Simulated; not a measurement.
`NCC1BN1` + H₂ → `CC1BN1` + NH₃  (hydrogenolysis of a C–N bond)

Gas-phase electronic energies from the program, PBE0-D4/def2-TZVP geometries. CCSD(T)/CBS adds triple-zeta CCSD(T) − MP2 to the extrapolated MP2 energy (def2 sets, frozen cores). This one scheme is used for every species. DFT in def2-TZVPP. B3LYP here is the variant with VWN-RPA as its local correlation; programs differ in this. One conformer a species, not always the lowest.

| level | ΔE (kJ/mol) | difference from CCSD(T)/CBS |
| --- | --- | --- |
| PBE-D4 | -90.3 | 4.8 |
| r2SCAN-D4 | -93.5 | 1.6 |
| PBE0-D4 | -94.1 | 1.0 |
| B3LYP-D4 | -94.3 | 0.8 |
| ωB97X-V | -92.3 | 2.8 |
| ωB97M-V | -94.2 | 0.9 |
| B2PLYP | -98.4 | -3.3 |
| PBE | -94.5 | 0.6 |
| r2SCAN | -94.8 | 0.3 |
| PBE0 | -97.8 | -2.7 |
| B3LYP | -101.0 | -5.9 |
| HF/def2-TZVPP | -107.9 | -12.8 |
| MP2/def2-TZVPP | -93.6 | 1.5 |
| SCS-MP2/def2-TZVPP | -94.7 | 0.4 |
| CCSD/def2-TZVPP | -98.0 | -2.9 |
| CCSD(T)/def2-TZVPP | -94.2 | 0.9 |
| HF/def2-QZVPP | -108.1 | -13.0 |
| MP2/def2-QZVPP | -94.1 | 1.0 |
| SCS-MP2/def2-QZVPP | -95.4 | -0.3 |
| HF/CBS(def2) | -108.2 | -13.1 |
| MP2/CBS(def2) | -94.4 | 0.7 |
| CCSD/CBS(def2) | -98.8 | -3.7 |
| CCSD(T)/CBS | -95.1 | 0 |

Largest T1 diagnostic among the species: 0.013.

From PBE to PBE0 (25 % exact exchange), in def2-TZVPP and without D4, ΔE moves by −3.3 kJ/mol. In def2-TZVPP, CCSD(T) changes the Hartree–Fock value by +13.7 kJ/mol (the triples alone add +3.7 kJ/mol) and MP2 changes it by +14.4 kJ/mol. The D4 term adds +6.6 kJ/mol with B3LYP and +3.7 kJ/mol with PBE0; it sums over pairs of atoms, weighted by their polarisabilities, and B3LYP, whose exchange is more repulsive, gets the larger term.

CCSD(T)/CBS has its own doubt, a few kJ/mol and more with outer-core shells, so smaller differences from it don't rank the levels.

Wall times of runs on species here (2 to 12 atoms): PBE0-D4/def2-TZVPP single point (4 runs), 0.05 to 2.8 s each on 2 to 4 threads; r2SCAN-D4/def2-TZVPP single point (4 runs), 0.2 to 5.5 s each on 2 to 4 threads; CCSD(T)/def2-QZVPP single point (2 runs), 0.15 to 10 s each on 2 threads; CCSD(T)/def2-TZVPP single point (4 runs), 0.1 s to 1.8 min each on 2 to 4 threads. They ran on various AMD EPYC and Arm Neoverse processors (where recorded). Some hosts were shared, so the times are rough. The program was a development build.
